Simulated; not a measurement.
The numbers below are computed, except where a source is named.
Pa, 91 electrons, occupied as [Rn] 5f2 7s2 7p1 (not the ground configuration). Code: a radial shooting solver on a logarithmic mesh with Libxc functionals. Model: scalar-relativistic Kohn-Sham, SCAN, spin-unpolarised, spherical densities, finite nucleus; meta-GGA in the generalised Kohn-Sham scheme; Fermi nuclear charge, rms radius 5.6995 fm.

Normalised radial functions P(r) = r R(r), r in bohr:

r              6p       7s
0.002062   0.0064   0.0340
0.002862   0.0107   0.0394
0.004005   0.0180   0.0437
0.00556    0.0295   0.0449
0.007718   0.0471   0.0407
0.01071    0.0724   0.0280
0.01499    0.1060   0.0041
0.02081    0.1400  -0.0279
0.02889    0.1584  -0.0582
0.04043    0.1309  -0.0659
0.05612    0.0316  -0.0288
0.07791   -0.1213   0.0460
0.1082    -0.2184   0.0952
0.1513    -0.1039   0.0344
0.2101     0.1848  -0.0986
0.2916     0.2975  -0.1110
0.4049    -0.0297   0.0728
0.5665    -0.4391   0.1894
0.7865    -0.2660  -0.0133
1.092      0.4054  -0.2785
1.516      0.8515  -0.1893
2.121      0.7278   0.2297
2.944      0.3508   0.5428
4.087      0.1005   0.5437
5.719      0.0131   0.3140
7.939      0.0009   0.1107
11.02      0.0000   0.0188
15.3       0.0000   0.0013

6p: eigenvalue -25.149 eV, 4 radial nodes at r = 0.0604, 0.172, 0.397, 0.907 bohr, <r> = 1.86 bohr, 90 % of the charge inside 2.68 bohr. 7s: eigenvalue -5.494 eV, 6 radial nodes at r = 0.0157, 0.0643, 0.165, 0.363, 0.775, 1.79 bohr, <r> = 3.96 bohr, 90 % of the charge inside 5.78 bohr.

Timing: the run behind this took 0.18 s on one thread (processor not recorded).
